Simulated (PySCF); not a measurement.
Bonds: W1-C2, W1-C3, W1-C4, W1-C5, W1-C6, W1-C12, W1-C14, W1-C16, W1-C18, C2-C3, C2-C6, C3-C4, C4-C5, C5-C6, C12-N13, C14-O15, C16-O17, C18-O19. C2 carries H7; C3 carries H8; C4 carries H9; C5 carries H10; C6 carries H11.

Geometry: PBE0-D3(BJ)/def2-SVP; GIAO shifts from PySCF 2.14.0 with density-fitted response routines, gas phase, scalar relativity only through the core potential, averaged over equivalent atoms.

At PBE0/pcSseg-1 (def2-TZVP on W) (286 basis functions):
```csv
atoms,δ (ppm)
C16,257.2
C14/C18,238.4
C12,124.7
C2/C3/C4/C5/C6,96.6
H7/H8/H9/H10/H11,5.43
N13,427.0
O17,515.3
O15/O19,466.4
```

Scale: ¹³C (σref 184.41), ¹H (σref 31.27) against TMS; NH3 for ¹⁵N (σref 265.67); H2O for ¹⁷O (σref 334.56) (reference shieldings calculated alike).

Task: Estimate the result of repeating the calculation with KT2/pcSseg-1 (def2-TZVP on W).

Result: 
```json
{"atoms": "C16", "δ at KT2/pcSseg-1 (def2-TZVP on W)": "233.3", "change": "-23.9"}
{"atoms": "C14/C18", "δ at KT2/pcSseg-1 (def2-TZVP on W)": "214.7", "change": "-23.7"}
{"atoms": "C12", "δ at KT2/pcSseg-1 (def2-TZVP on W)": "102.1", "change": "-22.6"}
{"atoms": "C2/C3/C4/C5/C6", "δ at KT2/pcSseg-1 (def2-TZVP on W)": "89.4", "change": "-7.2"}
{"atoms": "H7/H8/H9/H10/H11", "δ at KT2/pcSseg-1 (def2-TZVP on W)": "5.32", "change": "-0.11"}
{"atoms": "N13", "δ at KT2/pcSseg-1 (def2-TZVP on W)": "410.5", "change": "-16.5"}
{"atoms": "O17", "δ at KT2/pcSseg-1 (def2-TZVP on W)": "487.7", "change": "-27.6"}
{"atoms": "O15/O19", "δ at KT2/pcSseg-1 (def2-TZVP on W)": "441.9", "change": "-24.5"}
```

Scale: ¹³C (σ = 183.22 ppm) and ¹H (σ = 31.18 ppm) vs TMS; NH3 for ¹⁵N (σ = 264.30 ppm); ¹⁷O (σ = 330.66 ppm) against H2O (reference shieldings calculated alike).

The largest change is at O17 (oxygen bonded to C). Cost: 286 basis functions. The order of the carbon signals is the same at both levels.

W is described by an effective core potential, so it has no shielding of its own here; spin–orbit effects on the atoms bonded to it, which can be large, are absent, and the values of these neighbours are rough. The averaged C atoms aren't alike in the static structure (σ from 71 to 96 ppm); the average presumes fast exchange among these sites. Unscaled 17O shifts of doubly bonded oxygen tend to come out too high, by tens of ppm or more. Experimental scales use liquid or dissolved standards, which lie at an offset from isolated NH3 (liquid NH3: subtract about 20 ppm) and H2O (liquid H2O: subtract about 36 ppm). Unscaled 15N shifts of sp2 nitrogen come out 20 to 40 ppm too high even then.

Wall times with 19 atoms in the input: PBE0/pcSseg-1 W:def2-TZVP NMR shielding, 49 s; KT2/pcSseg-1 W:def2-TZVP NMR shielding, 50 s. They ran on 2 threads of AMD EPYC 9R45. This isn't a like-for-like benchmark. The hosts were shared, so the times are rough.
